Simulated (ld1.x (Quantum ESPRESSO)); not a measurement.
## PBEsol RRKJ dataset for molybdenum, scalar-relativistic all-electron reference.

* Element: molybdenum (Mo)
* Generator: ld1.x (Quantum ESPRESSO) 7.5
* Type: norm-conserving RRKJ (Kleinman–Bylander form)
* Functional: PBEsol
* Relativity: scalar-relativistic
* Frozen core: [Ar] 3d10
* Valence charge: 14
* Reference configuration: 4s2 4p6 4d5 5s1 5p0
* Partial waves: 4s (bound): rc 1.35 bohr; 4d (bound): rc 1.90 bohr; 4p (bound): rc 1.65 bohr
* Local potential: the p channel
* Core correction: a·sin(br)/r model core, default radius (core density twice the valence density)
* rho0: 0.005

Occupied shells without a wave of their own: 5s. They enter only through the test configuration that unscreens the potential, and ld1.x also counts them in the model core charge.

All-electron outer shells of the reference configuration (PBEsol, scalar-relativistic, ld1.x):

```
shell  level (eV)  outermost node (bohr)  outermost maximum (bohr)
   3p     -378.97                   0.17                      0.38
   3d     -220.99                      –                      0.32
   4s      -64.30                   0.51                      0.99
   4p      -38.46                   0.52                      1.06
   5s       -4.12                   1.34                      2.93
   4d       -3.77                   0.53                      1.38
   5p       -1.01                   1.54                      4.05
```

Q: Does the generator finish with these settings?

A: Yes, a potential is produced.

Q: Estimate the cutoffs (Ry, on a coarse ladder) from which the occupation-weighted sum of valence levels, in a spherical-Bessel basis at the reference potential, stays within 10 and 1 mRy of its value at 400 Ry.

A: 70 Ry and 100 Ry.

Q: What does a ghost test show?

A: No extra level below or beside the all-electron valence levels (s, d, p, f tested).

Q: Which valence shell sets the plane-wave cutoff?

A: 4s: its level needs 90 Ry to come within 1 mRy, against 50 Ry for 5s.

Q: Tests: 4s2 4p6 4d5 5s0 5p0; 4s2 4p6 4d4 5s0 5p0; 4s2 4p6 4d3 5s0 5p0; 4s2 4p6 4d4 5s1 5p0; 4s2 4p6 4d5 5s0.5 5p0; 4s1 4p6 4d5 5s1 5p0; 4s2 4p6 4d4 5s2 5p0. Which has the largest error in its energy relative to the reference configuration, and how large is it?

A: 4s2 4p6 4d3 5s0 5p0, with -719 meV (all-electron minus pseudo) on +49.08 eV.

ld1.x takes every shell without a wave as core, so the model core holds the 5s electrons as well and exchange and correlation see them twice. This cancels in the reference configuration, but the file is broken for other ones, and its errors say nothing about a proper core correction.

Timing: the run behind this needed 1.3 s on one thread (processor not recorded).
